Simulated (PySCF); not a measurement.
**Absolute configuration from chiroptical data**

Level of theory: TDDFT CAM-B3LYP/aug-cc-pVDZ circular dichroism and optical rotation, one conformer, gas phase (PySCF). Geometry: GFN2-xTB.

The calculation is non-relativistic, which matters for the atoms heavier than Zn.

Values for one enantiomer of C6H4BrF, R in 10⁻⁴⁰ esu² cm² (velocity form):
| λ (nm) | f | R |
| --- | --- | --- |
| 213 | 0.007 | +8.9 |
| 211 | 0.005 | +8.8 |
| 196 | 0.090 | +87.4 |
| 193 | 0.103 | +61.6 |
| 187 | 0.004 | -10.9 |
| 185 | 0.018 | -15.2 |
| 177 | 0.020 | +3.6 |
| 175 | 0.021 | -45.4 |

[α] at 589.3 nm: +517 deg dm⁻¹ (g/mL)⁻¹ (origin-invariant length gauge).

Problem. Which structure gives these signs?
A. C#C[C@@H]1C=C(F)[C@H]1Br
B. C#C[C@H]1C=C(F)[C@@H]1Br

Solution. B. Its CIP labels in SMILES order are R, R; the other enantiomer gives every sign reversed.

Geometry of C#C[C@H]1C=C(F)[C@@H]1Br as run:
```xyz
12

C     2.535    0.876    0.248
C     1.485    0.468   -0.157
C     0.208   -0.017   -0.618
C    -0.232   -1.366   -0.070
C    -1.295   -0.844    0.530
F    -2.283   -1.338    1.267
C    -1.034    0.570    0.130
Br   -2.371    1.411   -1.022
H     3.462    1.234    0.584
H     0.138    0.071   -1.705
H     0.203   -2.342   -0.142
H    -0.816    1.275    0.930
```

The PySCF run behind this (12 atoms in its input) took 2.2 min of wall time on one thread of Arm Neoverse V1, with a peak memory of 1.2 GiB. The host was shared with other jobs.
